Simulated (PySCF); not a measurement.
# C₆ coefficients of unlike pairs at PBE

Calculated with PySCF 2.14 from the dipole response of each species, C₆(A,B) = (3/π) ∫ α_A(iu) α_B(iu) du, in atomic units, from isotropic polarisabilities. For ions this is the dispersion term alone; charge-induced terms of lower order in 1/R come first.

```tsv
species	configuration	basis	relativity	α (bohr³)	C₆ (like pair)
Ra	[Rn] 7s2 (1S)	aug-cc-pVTZ-X2C (10s9p7d4f)	spin-free X2C	247.2	4916
V²⁺	[Ar] 3d3 (4F)	aug-cc-pVTZ (8s7p5d3f2g)	none	4.931	14.81
Cl²⁺	[Ne] 3s2 3p3 (4S)	def2-TZVPPD (6s6p4d1f)	none	5.859	20.89
Zr³⁺	[Kr] 4d1 (2D)	def2-QZVPPD with the def2 core potential (28 electrons) (7s5p4d3f2g)	core potential	5.740	23.33
```

Q: Estimate C₆ for V²⁺ with Ra.

A: The integral gives 187.2. The combination rule 2 C_A C_B / (C_A α_B/α_A + C_B α_A/α_B) gives 173.2 and the geometric mean 269.8.

No spin-orbit coupling is included.

The other pairs:

```tsv
pair	C₆
Zr³⁺, V²⁺	18.55
Zr³⁺, Ra	226.1
Cl²⁺, V²⁺	17.40
Cl²⁺, Ra	227.1
Zr³⁺, Cl²⁺	21.86
```
